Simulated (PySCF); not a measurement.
HC(GeH3)3, CH10Ge3.
Bonds: C1–Ge2, C1–Ge3, C1–Ge4. Hydrogens: H5 on C1; H6, H7, H8 on Ge2; H9, H10, H11 on Ge3; H12, H13, H14 on Ge4.

Method: PBE0-D3(BJ)/def2-SVP geometry optimisation, gas phase (PySCF 2.14.0); density fitting, grid level 1; the optimiser is geomeTRIC in internal coordinates, started from a GFN2-xTB structure with every atom displaced at random (about 0.03 Å).

Geometry at step 1:
```
atom  x, y, z in Å
C1      0.3690    0.3488    0.2014
Ge2     0.8839   -1.3598    0.9947
Ge3     0.4898    0.3619   -1.7729
Ge4    -1.4587    0.8595    0.7084
H5      1.0020    1.1764    0.5606
H6      0.7474   -1.3081    2.5359
H7      2.3598   -1.6739    0.6530
H8      0.0032   -2.5017    0.4271
H9      0.0822    1.7529   -2.3092
H10     1.9595    0.0863   -2.1676
H11    -0.4097   -0.7580   -2.3449
H12    -1.6473    0.9237    2.2427
H13    -1.9066    2.2100    0.1241
H14    -2.4938   -0.1618    0.1899
```

**Question.** What forces act on the atoms?

**Answer.** 
```
atom  Fx (eV/Å)  Fy (eV/Å)  Fz (eV/Å)
  C1     -0.546      0.307     -0.367
 Ge2      0.243     -0.141      0.088
 Ge3      0.274     -0.109      0.213
 Ge4     -0.435     -0.125      0.241
  H5      0.196     -0.155      0.085
  H6     -0.049     -0.008     -0.120
  H7     -0.073      0.015      0.000
  H8      0.038      0.172      0.068
  H9     -0.047     -0.123      0.001
 H10     -0.084     -0.001     -0.058
 H11      0.031      0.147      0.002
 H12      0.142      0.006     -0.043
 H13      0.194      0.130     -0.065
 H14      0.117     -0.114     -0.044
```

The largest, 0.73 eV/Å, acts on C1; the rms over all components is 0.176 eV/Å. The forces sum to zero within rounding, as they must for an isolated molecule in no field.

**Question.** Give the force on C1 in Eh/bohr and in nN.

**Answer.** 0.726 eV/Å ÷ 51.422 = 0.01412 Eh/bohr, and 0.726 eV/Å × 1.602 = 1.16 nN.

**Question.** How far is this geometry from the end of the optimisation?

**Answer.** 0.049 eV above it, and 0.046 Å rms away after alignment. The bonds farthest from their final lengths, with half the difference of the two atoms' forces along the bond (positive lengthens):

| bond | now (Å) | final (Å) | force along bond (eV/Å) |
| --- | --- | --- | --- |
| C1–Ge3 | 1.978 | 1.962 | -0.27 |
| Ge2–H8 | 1.550 | 1.540 | -0.05 |
| C1–Ge2 | 1.953 | 1.962 | +0.39 |
| Ge2–H6 | 1.548 | 1.542 | -0.09 |
| Ge3–H11 | 1.546 | 1.541 | +0.02 |
| Ge4–H12 | 1.547 | 1.542 | -0.17 |

The angle farthest from its final value is Ge2–C1–H5, 111.9° against 107.0°.

Of the 2 listed bonds off by 0.010 Å or more, this force points towards the final length in 2.

The cost below is that of the whole optimisation. Hardware: one thread, Arm Neoverse V2 (aarch64), no GPU, on a shared host. Cost: 1.7 min, 0.72 GiB resident at most.
